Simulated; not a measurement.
The numbers below are computed, except where a source is named.
Correlation energies from several functionals, in hartree. Species: Co12+ [Ne] 3s2 3p3; Rn3+ [Hg] 6p3; Ti19+ [He] 2s1; B4+ 1s1. Code: a radial shooting solver on a logarithmic mesh with Libxc functionals. Model: non-relativistic Kohn-Sham, LDA (Slater exchange, Perdew-Wang correlation), spin-polarised, spherical densities, point nucleus. Every spin shell is full or empty, so the densities are truly spherical. Functionals are evaluated on that one density, not self-consistently.

functional     Co12+     Rn3+      Ti19+         B4+
PW92         -1.4517  -8.8252   -0.30115   -0.040465
VWN5         -1.4587  -8.8611   -0.30210   -0.040395
Wigner      -0.73693  -4.4472   -0.11846           0
Chachiyo     -1.4268  -8.7311   -0.29793   -0.040041
PBEsol      -0.72743  -5.8121  -0.077498  -0.0087022
LYP         -0.69292  -4.5522  -0.090215           0
P86         -0.74811  -5.8376   -0.15366   0.0041590
PW91        -0.70043  -5.5767  -0.082820  -0.0083089
OP (B88)    -0.66363  -4.4645  -0.088349           0
TPSS        -0.62010  -5.1903  -0.057155           0
revTPSS     -0.63084  -5.2313  -0.059147           0
SCAN        -0.62320  -5.2248  -0.061491           0
r2SCAN      -0.62971  -5.2435  -0.061627           0
Tao-Mo      -0.56906  -5.0820  -0.041519           0

Cost: 4 timed runs behind this took 0.05 to 0.26 s of wall time each, on one thread (processor not recorded).
